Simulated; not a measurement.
A further run on cis-[CrBr2(acac)2]2- (C₁₀H₁₄Br₂CrO₄²⁻).

```yaml
crystal:
  periodic: [false, false, false]
  atoms:
    - {symbol: Cr, position_ang: [1.328295, 0.134358, 0.875979]}
    - {symbol: Br, position_ang: [0.525804, 0.390641, 3.321848]}
    - {symbol: Br, position_ang: [3.830361, 0.373502, 1.430355]}
    - {symbol: O, position_ang: [-0.629702, -0.056993, 0.310609]}
    - {symbol: C, position_ang: [-1.544461, 0.820907, 0.521777]}
    - {symbol: C, position_ang: [-2.941217, 0.246893, 0.708075]}
    - {symbol: C, position_ang: [-1.336287, 2.208482, 0.674878]}
    - {symbol: C, position_ang: [-0.039244, 2.792199, 0.709994]}
    - {symbol: C, position_ang: [0.111826, 4.226145, 1.204703]}
    - {symbol: O, position_ang: [1.045672, 2.172436, 0.450946]}
    - {symbol: H, position_ang: [-3.738970, 1.019808, 0.692535]}
    - {symbol: H, position_ang: [-3.147528, -0.515662, -0.074572]}
    - {symbol: H, position_ang: [-2.973057, -0.281081, 1.688050]}
    - {symbol: H, position_ang: [-2.206025, 2.840781, 0.921067]}
    - {symbol: H, position_ang: [-0.841463, 4.797380, 1.198337]}
    - {symbol: H, position_ang: [0.871640, 4.764093, 0.597607]}
    - {symbol: H, position_ang: [0.498577, 4.193330, 2.249061]}
    - {symbol: O, position_ang: [1.383248, -1.961082, 0.949329]}
    - {symbol: C, position_ang: [0.834389, -2.645387, 0.023524]}
    - {symbol: C, position_ang: [0.087537, -3.899434, 0.467225]}
    - {symbol: C, position_ang: [0.829543, -2.287112, -1.352737]}
    - {symbol: C, position_ang: [1.302018, -1.038701, -1.820655]}
    - {symbol: C, position_ang: [1.240174, -0.730594, -3.312608]}
    - {symbol: O, position_ang: [1.774814, -0.089908, -1.099759]}
    - {symbol: H, position_ang: [-0.840434, -3.590560, 1.001023]}
    - {symbol: H, position_ang: [-0.194681, -4.565440, -0.376872]}
    - {symbol: H, position_ang: [0.699794, -4.470091, 1.200436]}
    - {symbol: H, position_ang: [0.371077, -2.977630, -2.079854]}
    - {symbol: H, position_ang: [0.872438, -1.584311, -3.919604]}
    - {symbol: H, position_ang: [2.247993, -0.434632, -3.679467]}
    - {symbol: H, position_ang: [0.577850, 0.147692, -3.481249]}
basis:
  gaussian: {orbitals: def2-TZVP, fitting: {mean_field: def2-universal-jkfit}}
total_charge: -2
magnetization: {spin_polarized: true, initial_magnetization: 4}
hamiltonian: {xc: {name: wB97X-V}, pseudopotentials: {relativity: scalar}}
scf: {omitted_lower_state_checks: [starts]}
output: {forces: true}
```

```sh
$ dft run in.yaml --threads 2 --pin off --events-out ev --progress --plain --max-ram 22528MiB --backend cuda --devices 0, --max-vram 18GiB
```

Shortened log:

```
Functional definition: wB97X-V
2106 factors; integrals over basis functions are off by at most 8.7e-1 eV
2106 factors; integrals over basis functions are off by at most 4.6e-7 eV
mean field evaluation 1: about -188776.8657 eV, gradient 5.6e1 eV
mean field evaluation 2: about -188653.1421 eV, gradient 2.4e2 eV
mean field evaluation 4: about -188789.8711 eV, gradient 1.6e1 eV
mean field evaluation 8: about -188791.1179 eV, gradient 1.6e0 eV
mean field evaluation 16: about -188791.2399 eV, gradient 3.2e-2 eV
mean field evaluation 32: about -188791.2404 eV, gradient 8.1e-6 eV
mean field -188791.24039714 eV, -6937.9501172961 hartree, gradient 6.1e-7 eV, S^2 6.022262; 0 other end points of the search recorded, 0 dependent functions left out
reference -188791.24039354 eV, -6937.9501171638 hartree; 103, 99 occupied and 556, 560 virtual orbitals, 2106 factors
Total energy: -188791.24039354 eV, -6937.9501171638 hartree
Relativity: scalar
Atom 0 at     1.328295     0.134358     0.875979 Å, force     0.484782     0.153007     0.563424 eV/Å
Atom 1 at     0.525804     0.390641     3.321848 Å, force    -0.135982     0.026977     0.262933 eV/Å
Atom 2 at     3.830361     0.373502     1.430355 Å, force     0.451353     0.045628     0.058059 eV/Å
Atom 3 at    -0.629702    -0.056993     0.310609 Å, force    -1.542284     1.020428    -0.049163 eV/Å
Atom 4 at    -1.544461     0.820907     0.521777 Å, force     0.948709    -0.496439     0.013445 eV/Å
Atom 5 at    -2.941217     0.246893     0.708075 Å, force    -0.418589    -0.238825     0.106465 eV/Å
Atom 6 at    -1.336287     2.208482     0.674878 Å, force    -0.217698    -0.058414    -0.126653 eV/Å
Atom 7 at    -0.039244     2.792199     0.709994 Å, force     1.022332    -0.792262    -0.036987 eV/Å
Atom 8 at     0.111826     4.226145     1.204703 Å, force     0.141596     0.433149     0.191165 eV/Å
Atom 9 at     1.045672     2.172436     0.450946 Å, force    -1.566188     1.441618    -0.003780 eV/Å
Atom 10 at    -3.738970     1.019808     0.692535 Å, force     0.389870    -0.314504     0.001495 eV/Å
Atom 11 at    -3.147528    -0.515662    -0.074572 Å, force     0.147850     0.414228     0.329127 eV/Å
Atom 12 at    -2.973057    -0.281081     1.688050 Å, force     0.075524     0.308771    -0.461979 eV/Å
Atom 13 at    -2.206025     2.840781     0.921067 Å, force     0.441811    -0.321663    -0.100719 eV/Å
Atom 14 at    -0.841463     4.797380     1.198337 Å, force     0.398146    -0.303844    -0.017877 eV/Å
Atom 15 at     0.871640     4.764093     0.597607 Å, force    -0.388286    -0.312134     0.242398 eV/Å
Atom 16 at     0.498577     4.193330     2.249061 Å, force    -0.227836    -0.062241    -0.529315 eV/Å
Atom 17 at     1.383248    -1.961082     0.949329 Å, force    -0.758366    -1.727220    -1.359557 eV/Å
Atom 18 at     0.834389    -2.645387     0.023524 Å, force     0.543710     0.912115     0.969883 eV/Å
Atom 19 at     0.087537    -3.899434     0.467225 Å, force    -0.223162    -0.415178     0.246096 eV/Å
Atom 20 at     0.829543    -2.287112    -1.352737 Å, force     0.013488     0.016373    -0.239436 eV/Å
Atom 21 at     1.302018    -1.038701    -1.820655 Å, force     0.377914     0.691057     0.868989 eV/Å
Atom 22 at     1.240174    -0.730594    -3.312608 Å, force     0.025694     0.172811    -0.490650 eV/Å
Atom 23 at     1.774814    -0.089908    -1.099759 Å, force    -0.566995    -1.238762    -1.167538 eV/Å
Atom 24 at    -0.840434    -3.590560     1.001023 Å, force     0.501107    -0.070726    -0.321966 eV/Å
Atom 25 at    -0.194681    -4.565440    -0.376872 Å, force     0.152119     0.340996     0.351938 eV/Å
Atom 26 at     0.699794    -4.470091     1.200436 Å, force    -0.258190     0.341491    -0.419985 eV/Å
Atom 27 at     0.371077    -2.977630    -2.079854 Å, force     0.215749     0.343326     0.363794 eV/Å
Atom 28 at     0.872438    -1.584311    -3.919604 Å, force     0.151298     0.352019     0.311002 eV/Å
Atom 29 at     2.247993    -0.434632    -3.679467 Å, force    -0.465855    -0.194132     0.271159 eV/Å
Atom 30 at     0.577850     0.147692    -3.481249 Å, force     0.286379    -0.467649     0.174232 eV/Å
Dipole moment:    -1.296034    -0.205499    -0.963596 e Å
Checks for a lower state left out: starts
```

It took 63 s on 2 threads of AMD EPYC 7R13 on a shared host and a share (18 GiB) of an NVIDIA H100 80GB HBM3, peak host memory 2.1 GiB.

A multiply charged anion in the gas phase is held together partly by the finite basis. The highest occupied level of an anion often lies above zero with these methods, and sets without diffuse functions describe the outer electron poorly.

The dipole of an ion depends on the origin.
